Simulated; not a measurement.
Valence configurations of Np3+ (all share [Rn]). Calculated with a radial shooting solver on a logarithmic mesh with Libxc functionals: scalar-relativistic Kohn-Sham, PBE, spin-polarised, spherical densities, finite nucleus; open shells are filled with parallel spins first (spin-orbit coupling, left out, can overturn this in heavy ions); Fermi nuclear charge, rms radius 5.7436 fm. Energies are relative to 5f4; eigenvalues in eV for spin up.

valence              E (eV)  moment (Bohr magnetons)    e(5f)    e(6d)    e(7p)    e(7s)
5f4                   0.000                        4  -28.017        -        -        -
5f3.5 7s0.5           3.199                        4  -30.716        -        -  -23.527
5f3 6d1               6.111                        4  -31.651  -24.581        -        -
5f3.5 7p0.5           6.319                        4  -31.340        -  -17.643        -
5f3 6d0.5 7s0.5       6.660                        4  -32.576  -25.192        -  -24.045
5f3 7s1               7.255                        4  -33.501        -        -  -24.580
5f3 7p1              13.753                        4  -34.743        -  -18.811        -
5f2 6d2              14.306                        4  -35.397  -26.179        -        -
5f2 7s2              19.073                        2  -39.250        -        -  -25.981
5f2 6d0.5 7s0.5 7p1  24.052                        4  -39.557  -28.920  -19.807  -26.761

NIST lists [Rn] 5f4 as the ground configuration; this level of theory agrees among the configurations tried. The energies are those of spherical high-spin densities, not of single terms.

Time and hardware: 10 timed runs behind this took 0.31 to 0.34 s of wall time each (median 0.32 s), on one thread (processor not recorded).
